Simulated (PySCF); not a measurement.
Spectra and structures to be paired. Method used: PySCF 2.14.0, density-fitted response routines, TDDFT PBE0/def2-SVPD, vertical, gas phase, core orbitals frozen in the response. Geometries: GFN2-xTB; one conformer of each isolated species. Triplets are in the Tamm–Dancoff approximation.

A. `C=C[C@]1(C)CCO1`
B. `C=CCC1(O)CC1`
C. `OCC1=CCCC1`
D. `C=NC(=C)O[SiH2]C=O`
E. `[H]/N=C\c1ncsn1`

Lowest singlet levels (six at most, fewer where fewer were computed) with oscillator strengths:

1. 6.43 eV (f 0.053); 6.74 eV (f 0.153); 6.80 eV (f 0.096); 7.13 eV (f 0.053); 7.28 eV (f 0.004); 7.36 eV (f 0.009); T1 4.28 eV
2. 4.24 eV (f 0.002); 5.08 eV (f 0.002); 5.45 eV (f 0.000); 5.53 eV (f 0.221); 5.83 eV (f 0.002); 6.01 eV (f 0.116); T1 3.50 eV
3. 6.35 eV (f 0.004); 6.93 eV (f 0.001); 7.11 eV (f 0.058); 7.36 eV (f 0.265); 7.40 eV (f 0.048); 7.51 eV (f 0.004); T1 4.49 eV
4. 3.22 eV (f 0.015); 3.99 eV (f 0.069); 4.11 eV (f 0.005); 4.63 eV (f 0.024); 5.47 eV (f 0.014); 5.74 eV (f 0.004); T1 2.78 eV
5. 6.27 eV (f 0.001); 6.87 eV (f 0.010); 7.07 eV (f 0.171); 7.32 eV (f 0.037); 7.48 eV (f 0.009); 7.55 eV (f 0.029); T1 4.51 eV

Task: Match each spectrum to its molecule.

Result: 1 = C, 2 = E, 3 = A, 4 = D, 5 = B.
- A: S1 at 6.35 eV, HOMO→LUMO (97%); Löwdin shares by element: HOMO oxygen 54%, carbon 23% or more (atoms not listed hold the other 22%); LUMO carbon 67% or more, hydrogen 12% or more (atoms not listed hold the other 22%); HOMO -7.30 and LUMO 0.33 eV.
- B: S1 at 6.27 eV, HOMO→LUMO (98%); Löwdin shares by element: HOMO carbon 46% or more, oxygen 35% (atoms not listed hold the other 19%); LUMO carbon 68% or more, hydrogen 13% or more (atoms not listed hold the other 20%); HOMO -7.31 and LUMO 0.07 eV.
- C: S1 at 6.43 eV, HOMO→LUMO+1 (61%), HOMO→LUMO (37%); Löwdin shares by element: HOMO carbon 75% or more (atoms not listed hold the other 25%); LUMO carbon 57% or more, oxygen 11% (atoms not listed hold the other 32%); HOMO -6.98 and LUMO 0.28 eV.
- D: S1 at 3.22 eV, HOMO→LUMO (90%), HOMO→LUMO+1 (8%); Löwdin shares by element: HOMO oxygen 51% or more, carbon 19% or more, silicon 10%, hydrogen 9% or more; LUMO carbon 49% or more, nitrogen 24% (atoms not listed hold the other 26%); HOMO -6.47 and LUMO -2.05 eV.
- E: S1 at 4.24 eV, HOMO→LUMO (87%), HOMO→LUMO+1 (12%); Löwdin shares by element: HOMO nitrogen 62% or more, carbon 20% or more, hydrogen 7% or more; LUMO nitrogen 38% or more, sulfur 20%, carbon 13% or more (atoms not listed hold the other 29%); HOMO -7.86 and LUMO -2.09 eV; point group Cs, 1 of its 6 listed states under f = 0.0005.
A and B have S1 within 0.09 eV of each other; their strongest listed levels stand at 7.36 eV (f 0.265) and 7.07 eV (f 0.171).
A and C have S1 within 0.08 eV of each other; their strongest listed levels stand at 7.36 eV (f 0.265) and 6.74 eV (f 0.153).

Timing: 5 timed runs behind this (TDDFT PBE0/def2-SVPD; inputs of 10 to 17 atoms) needed 15 to 83 s of wall time each (median 44 s), on one thread of various Arm Neoverse and Intel Xeon processors (where recorded). Some hosts were shared with other jobs.
